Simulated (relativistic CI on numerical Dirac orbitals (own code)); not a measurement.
Method of calculation: Dirac-Coulomb-Breit CI, KLI orbitals optimised for each configuration, a model potential for QED, unscaled Slater integrals (own radial code, finite nucleus).

The strongest absorption lines from the ground level of an ion, among the configurations computed and to levels below about 4750 eV (vacuum wavelength in Å, gf): 2.6120 (0.17), 2.6165 (1.9), 2.6187 (0.35), 2.8250 (0.92), 2.8260 (0.69), 2.8308 (0.47), 12.340 (1.9), 12.893 (1.3).

Q: Which ion is it?
A. Sg83+
B. Es74+
C. Sg81+
D. Sg79+

A: C. Sg81+ has 25 electrons and the ground level 3s2 3p6 3d7 4F_9/2; the strongest line goes to 3s2 3p5 3d7 4s 4G°_11/2. The pattern of lines fixes the number of electrons, and along that sequence the line energies rise steadily with the charge (about as its square where n changes within one kind of shell, about linearly where n is kept but much faster in heavy ions where fine structure, which grows about as Z⁴, sets the gap, and irregularly where shells cross), which fixes Z. Configurations outside the model, such as inner-shell arrays, can give stronger lines. At this charge energies of transitions that change n are usually good to better than 1 %, and those within a shell (Δn = 0) to a few per cent.

LS names give the leading component of a level, which can be under half, so a name can repeat, a term be missing and a line seem to break the LS rules.

Time and hardware: the calculation behind this took 3.1 s of wall time on one thread (processor not recorded).
